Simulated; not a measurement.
(1) Predict a relaxed structure of trans-Mn(MeOH)2(malonaldehydate)2 (C₈H₁₄MnO₆), charge 0, sextet, at r2SCAN-D4/def2-SVP.

Answers

(1) 
```xyz
29

Mn   -0.0966    0.1987    0.0993
O     0.4065    1.3186   -1.7795
C    -0.5170    1.3187   -2.8648
H     1.2698    0.9942   -2.0747
H    -0.2431    2.0792   -3.6154
H    -1.4969    1.5644   -2.4362
H    -0.5830    0.3269   -3.3437
O    -0.3591   -1.3679    1.6887
C     0.6917   -1.6261    2.6155
H    -0.6353   -2.1899    1.2587
H     0.3207   -2.1985    3.4825
H     1.0535   -0.6461    2.9523
H     1.5284   -2.1674    2.1427
O    -1.9150    1.2470    0.0440
C    -2.2514    2.2074    0.7910
C    -1.4980    2.7928    1.8248
C    -0.2038    2.3818    2.1924
O     0.4830    1.4554    1.6790
H    -3.2617    2.6429    0.6149
H    -1.9473    3.6215    2.3782
H     0.2670    2.9417    3.0329
O     1.8838   -0.5465   -0.3045
C     2.1946   -1.6022   -0.9201
C     1.3272   -2.5102   -1.5590
C    -0.0748   -2.3760   -1.6069
O    -0.7779   -1.4682   -1.0863
H     3.2811   -1.8477   -0.9761
H     1.7729   -3.3734   -2.0609
H    -0.6193   -3.1710   -2.1686
```
The metal has 6 neighbours: O 2.24 Å, O 2.25 Å, O 2.10 Å, O 2.10 Å, O 2.15 Å, O 2.16 Å. This is one stationary point.

Run time: the r2SCAN-D4/def2-SVP relaxation behind this (29 atoms in its input) took 62 s (wall time) on one NVIDIA H100 GPU, with 2 threads of AMD EPYC 7R13. The command was `dft run in.yaml --threads 2 --pin off --events-out ev --progress --plain --max-ram 31744MiB --backend cuda --devices 0, --max-vram 18GiB`. The host and GPU were shared, and the program was a development build.
